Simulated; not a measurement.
The hassium ion Hs+, 107 electrons, occupied as [Rn] 5f13.5 6d5 7s2 7p0.5 (fractional occupations, a model configuration). Calculated with a radial shooting solver on a logarithmic mesh with Libxc functionals: scalar-relativistic Kohn-Sham, r2SCAN, spin-polarised, spherical densities, finite nucleus; open shells are filled with parallel spins first (spin-orbit coupling, left out, can overturn this in heavy ions); meta-GGA in the generalised Kohn-Sham scheme; Fermi nuclear charge, rms radius 5.97 fm (estimated from 0.836 A^(1/3) + 0.57 fm).

Normalised radial functions P(r) = r R(r), r in bohr:

```
   r/bohr * 6d up, o 6d down (the largest magnitude, 0.816, reaches the edge; | marks zero, & curves that meet)
 0.002728                             &
 0.004408                             &
 0.007124                             &
  0.01151                             &
  0.01861                             |&
  0.03007                             |  &
  0.04859                             |    &
  0.07916                             |     &
   0.1279                            &|
   0.2067                    &        |
   0.3341                             | &
     0.54                             |            &
   0.8726                     &       |
     1.41  *o                         |
    2.297         &                   |
    3.713                      o*     |
        6                            &|
    9.696                             &
```

6d up: eigenvalue -17.996 eV, 3 radial nodes at r = 0.125, 0.319, 0.765 bohr, <r> = 1.86 bohr, 90 % of the charge inside 2.80 bohr. 6d down (empty): eigenvalue -13.685 eV, 3 radial nodes at r = 0.124, 0.319, 0.763 bohr, <r> = 1.92 bohr, 90 % of the charge inside 2.95 bohr.

Run time: the run behind this took 0.42 s of wall time on one thread (processor not recorded).
